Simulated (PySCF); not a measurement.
**MP2, SCS-MP2 and SOS-MP2 from spin components**

System: H6B2, singlet, geometry from GFN2-xTB. Level: MP2/def2-TZVP (PySCF). Sums are taken with unrounded values, so a last digit can differ.

The PySCF input:
```python
from pyscf import gto, scf, mp

mol = gto.Mole()
mol.atom = '''
    B     0.904057    0.000133   -0.001285
    B    -0.904057   -0.000133    0.001285
    H    -0.000154    0.950460   -0.009946
    H     1.511595    0.010746    1.003479
    H     1.508740   -0.010300   -1.007772
    H     0.000154   -0.950460    0.009946
    H    -1.508740    0.010300    1.007772
    H    -1.511595   -0.010746   -1.003479
'''
mol.basis = 'def2-tzvp'
mol.charge = 0
mol.spin = 0
mol.verbose = 4
mol.build()

mf = scf.RHF(mol)
mf.kernel()

pt = mp.MP2(mf)
pt.kernel()
print('E(MP2) = %.10f' % pt.e_tot)
```

It gave an SCF energy of -52.833215 Eh, a same-spin correlation energy of -0.041581 Eh and an opposite-spin one of -0.238802 Eh.

**Question.** Work out the MP2, SCS-MP2 (6/5 and 1/3) and SOS-MP2 (1.3 and 0) correlation and total energies.

**Answer.** MP2: -0.238802 + (-0.041581) = -0.280383 Eh, total -53.113598 Eh, as the program printed. SCS-MP2: 1.2 × (-0.238802) + (-0.041581)/3 = -0.300423 Eh, total -53.133638 Eh. SOS-MP2: 1.3 × (-0.238802) = -0.310443 Eh, total -53.143658 Eh. Opposite spins carry 85 % of the MP2 correlation; same-spin pairs are already kept apart by exchange.
